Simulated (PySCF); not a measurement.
Isomers of C2H4N2. Gas-phase values, no solvent. One relaxed conformer stands for each flexible species; it need not be the lowest. Strings in code marks are SMILES.

Method: PBE-D3(BJ)/def2-TZVP // r2SCAN-D4/def2-TZVP run with PySCF. All candidates: neutral, multiplicity 1. Delta-SCF ions had no search for a lower state. 

The HOMO–LUMO gap is 5.96 eV and the HOMO is -6.34 eV. The vertical ionisation energy (Delta-SCF) is 9.85 eV.

Name which member has these values.
A. `[H]/N=C\N=C` (C–N–C–N torsion 67°)
B. `NC#CN`
C. `CN=C=N`
D. `N=C=CN`

C, `CN=C=N`. The others give `NC#CN`: 4.98 eV, -4.75 eV, 8.13 eV; `[H]/N=C\N=C` (C–N–C–N torsion 67°): 3.67 eV, -6.12 eV, 9.54 eV; `N=C=CN`: 3.14 eV, -4.62 eV, 7.96 eV
